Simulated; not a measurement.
Results at the PBE0-D4/def2-TZVP geometry: size of the dipole moment (B3LYP/def2-TZVPP) 1.02 D; HOMO energy (ωB97M-V/def2-TZVPP) -9.16 eV; LUMO energy (ωB97M-V/def2-TZVPP) 1.54 eV.

Each molecule was computed in one conformer, which needn't be the lowest.

(1) Which molecule gave them?
A. `BN[SiH]1CN1`
B. `OC1(O)CC1F`
C. `NBC1N[SiH2]1`
D. `[CH3][GaH][SiH2]S`

Results:

(1) A. The others give `[CH3][GaH][SiH2]S`: 0.81, -8.72, 0.78; `NBC1N[SiH2]1`: 2.28, -8.63, 1.51; `OC1(O)CC1F`: 1.50, -10.11, 2.43.

B3LYP here is the variant with VWN-RPA as its local correlation; programs differ in this.

Wall times of runs on species here: PBE0-D4/def2-TZVP relaxation (4 runs), 27 to 48 s each. They ran on 4 threads of Arm Neoverse V1 or Arm Neoverse V2. Shared hosts; development build.
